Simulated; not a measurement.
(Me)3Zr-NH-SiH3 (C₃H₁₃NSiZr): single points at one geometry.

```yaml
crystal:
  periodic: [false, false, false]
  atoms:
    - {symbol: Zr, position_ang: [-0.169881, -0.394157, -0.048773]}
    - {symbol: C, position_ang: [1.109831, -0.807908, -1.980778]}
    - {symbol: C, position_ang: [-1.932609, -1.546548, -0.782249]}
    - {symbol: C, position_ang: [-0.818825, -0.537155, 2.210704]}
    - {symbol: N, position_ang: [0.080782, 1.657882, -0.063856]}
    - {symbol: Si, position_ang: [1.621829, 2.166697, 0.591822]}
    - {symbol: H, position_ang: [2.121013, -0.414470, -1.768590]}
    - {symbol: H, position_ang: [0.575478, -0.264696, -2.784144]}
    - {symbol: H, position_ang: [1.056412, -1.910671, -2.063388]}
    - {symbol: H, position_ang: [-2.129417, -1.424590, -1.870924]}
    - {symbol: H, position_ang: [-2.880362, -1.311895, -0.248372]}
    - {symbol: H, position_ang: [-1.710887, -2.630928, -0.604704]}
    - {symbol: H, position_ang: [-0.968821, -1.626579, 2.337930]}
    - {symbol: H, position_ang: [0.020141, -0.119119, 2.796727]}
    - {symbol: H, position_ang: [-1.748802, 0.061010, 2.265440]}
    - {symbol: H, position_ang: [-0.563449, 2.382624, -0.402059]}
    - {symbol: H, position_ang: [2.532021, 2.864466, -0.388776]}
    - {symbol: H, position_ang: [1.538774, 3.013512, 1.837709]}
    - {symbol: H, position_ang: [2.266769, 0.842543, 0.966259]}
basis:
  gaussian: {orbitals: def2-TZVP, initial_orbitals: start.molden}
magnetization: {spin_polarized: true, initial_magnetization: 2}
correlation: {method: mp2}
scf: {omitted_lower_state_checks: [starts]}
output: {orbitals: {seedname: orbitals}}
```

The file start.molden holds the orbitals of an earlier run on this structure, at another level or in another basis.

```sh
$ dft run in.yaml --threads 4 --pin off --events-out ev --progress --plain --max-ram 4787MiB
```

It prints (some lines left out):

```
Functional definition: HF
  name "HF"
  cite "Fock, Z. Phys. 61, 126 (1930) doi:10.1007/BF01340294"
  parent pbe
  exchange = exact_x
  correlation = 0
these checks for a lower state are left out or cut short: starts
2019 factors; integrals over basis functions are off by at most 1.1e-3 eV
mean field evaluation 1: about -13906.0957 eV, gradient 2.1e1 eV
mean field evaluation 2: about -13907.3786 eV, gradient 1.4e0 eV
mean field evaluation 4: about -13907.5509 eV, gradient 1.3e-1 eV
mean field evaluation 8: about -13907.5680 eV, gradient 2.5e-5 eV
mean field -13907.56801718 eV, -511.0936977432 hartree, gradient 2.2e-6 eV, S^2 2.020420; 0 other end points of the search recorded, 0 dependent functions left out
9 core orbitals not correlated: weight in the atoms' cores, before any rotation towards them, 1.000 or more for the frozen orbitals, at most 0.000 for the correlated occupied ones
reference -13907.56801718 eV, -511.0936977432 hartree; 24, 22 occupied and 246, 248 virtual orbitals, 2019 factors
second order -31.21948063 eV of doubles, -0.00000000 eV of singles
Total energy: -13938.78749781 eV, -512.2409924951 hartree
Checks for a lower state left out: starts
```

Run time 7.5 s (4 threads of Intel Xeon 6975P-C on a shared host), peak host memory 1 GiB.

As the first input, with `hamiltonian: {xc: {name: r2SCAN0}, dispersion: d4}` and without the key `correlation` (abridged; 12 s):

```
Functional definition: r2SCAN0
mean field -13967.03492330 eV, -513.2790662348 hartree, gradient 4.8e-5 eV, S^2 2.020321
Total energy: -13967.18136863 eV, -513.2844480015 hartree
Checks for a lower state left out: starts
```

First input, but with `gaussian: {orbitals: def2-SVP, initial_orbitals: start.molden}`, `hamiltonian: {xc: {name: LC-wPBE, parameters: {omega: 0.2/bohr}}}` and without the key `correlation` (abridged; 3.9 s):

```
Functional definition: LC-wPBE
mean field -13955.59866857 eV, -512.8587916253 hartree, gradient 2.2e-5 eV, S^2 2.011287
Total energy: -13955.59866864 eV, -512.8587916281 hartree
Checks for a lower state left out: starts
```

As the first input, with `gaussian: {orbitals: def2-SVP, initial_orbitals: start.molden}`, `hamiltonian: {xc: {name: LC-wPBE, parameters: {omega: 0.3/bohr}}}` and without the key `correlation` (abridged; 7 s):

```
Functional definition: LC-wPBE
mean field -13956.74110790 eV, -512.9007754966 hartree, gradient 3.9e-5 eV, S^2 2.020045
Total energy: -13956.74110794 eV, -512.9007754978 hartree
Checks for a lower state left out: starts
```

First input, but with `hamiltonian: {xc: hf}` and without the key `correlation` (abridged; 11 s):

```
Functional definition: HF
mean field -13907.56778802 eV, -511.0936893216 hartree, gradient 3.6e-5 eV, S^2 2.020420
Total energy: -13907.56778802 eV, -511.0936893216 hartree
Checks for a lower state left out: starts
```

First input, but with `hamiltonian: {xc: r2scan, dispersion: d4}` and without the key `correlation` (abridged; 8.5 s):

```
Functional definition: r2SCAN
mean field -13968.88795171 eV, -513.3471637729 hartree, gradient 4.9e-5 eV, S^2 2.010876
Total energy: -13969.01183601 eV, -513.3517164372 hartree
Checks for a lower state left out: starts
```

The first input with `gaussian: {orbitals: def2-SVP, initial_orbitals: start.molden}`, `hamiltonian: {xc: {name: LC-wPBE, parameters: {omega: 0.15/bohr}}}` and without the key `correlation` (abridged; 3.2 s):

```
Functional definition: LC-wPBE
mean field -13955.02067198 eV, -512.8375506425 hartree, gradient 3.2e-5 eV, S^2 2.007951
Total energy: -13955.02067212 eV, -512.8375506478 hartree
Checks for a lower state left out: starts
```

Geometry: PBE-D4/def2-SVP.

In the def2 sets Zr takes a core potential; there is no spin–orbit coupling. Correlated methods freeze 9 core orbitals; core or outer-core shells of Zr are correlated, in sets that lack core-valence functions. At PBE0-D4/def2-TZVP a singlet of charge 0 lies 3.15 eV below the triplet, each at its own geometry.
